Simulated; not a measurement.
Species: Fr LXXIV. Configuration: [Ne] 3s2 3p2 (the NIST ground configuration).

Method: scalar-relativistic Kohn-Sham, PBE, spin-polarised, spherical densities, finite nucleus; open shells are filled with parallel spins first (spin-orbit coupling, left out, can overturn this in heavy ions); Fermi nuclear charge, rms radius 5.6951 fm; computed with a radial shooting solver on a logarithmic mesh with Libxc functionals.

Energy parts (eV):
part                       energy
total                  -472734.44
kinetic                 566811.50
electron-nucleus      -1071245.66
Hartree                  36923.81
exchange-correlation     -5224.08

Orbitals (lengths in bohr, moments of r in powers of bohr; <r^-3> diverges for s and p1/2; r(90%) holds 90 % of the orbital's charge):
\begin{tabular}{lrrrrr}
orbital & occ. & eigenvalue (eV) & r(90%) & <r^4> & <r^-3> \\ \hline
1s up & 1 & -108011.6 & 0.0272 & 2.617e-07 & - \\
1s down & 1 & -108002.0 & 0.0272 & 2.617e-07 & - \\
2s up & 1 & -24947.74 & 0.0957 & 0.00003493 & - \\
2s down & 1 & -24940.57 & 0.0957 & 0.00003487 & - \\
2p up & 3 & -22124.78 & 0.0919 & 0.00002960 & 38560 \\
2p down & 3 & -22114.79 & 0.0918 & 0.00002956 & 38550 \\
3s up & 1 & -10097.18 & 0.217 & 0.0009483 & - \\
3s down & 1 & -10063.50 & 0.218 & 0.0009515 & - \\
3p up & 2 & -9277.825 & 0.221 & 0.0009999 & 11030 \\
3p down & 0 & -9244.564 & 0.221 & 0.001004 & 11020 \\
\end{tabular}

The highest occupied level is 3p up at -9277.8 eV. Summed over all electrons, <r^2> = 0.1351 bohr^2, which gives a Langevin (diamagnetic) susceptibility term of -0.107 x 10^-6 cm^3/mol. The spin density at the nucleus is -185.0 e/bohr^3 (1s -259.5, 2s 22.0, 3s 52.5).

The run behind this needed 0.14 s of wall time on one thread (processor not recorded).
